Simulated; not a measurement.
Kinetic energies: the exact non-interacting value of the Kohn-Sham orbitals and orbital-free approximations, in hartree. Species: Ca [Ar] 4s2; Cn [Rn] 5f14 6d10 7s2. Calculated with a radial shooting solver on a logarithmic mesh with Libxc functionals: non-relativistic Kohn-Sham, exchange-only PBE, spin-polarised, spherical densities, point nucleus. Every spin shell is full or empty, so the densities are truly spherical. Functionals are evaluated on that one density, not self-consistently.

functional           Ca       Cn
exact           676.576  40935.6
Thomas-Fermi     629.57    39244
von Weizsacker   383.34    12934
TF + vW          1012.9    52178
TF + vW/9        672.16    40681
TF + vW/5        706.24    41831
LC94             677.13    40953
APBEK            677.92    40957
Perdew 92        672.25    40684
Thakkar          675.16    40583
Pearson          667.04    40633
LKT              865.44    46679
PG1              828.22    45398
DePristo-Kress   676.63    40854

Timing: of two timed runs behind this, the shorter took 0.1 s of wall time and the longer 0.24 s, on one thread (processor not recorded).
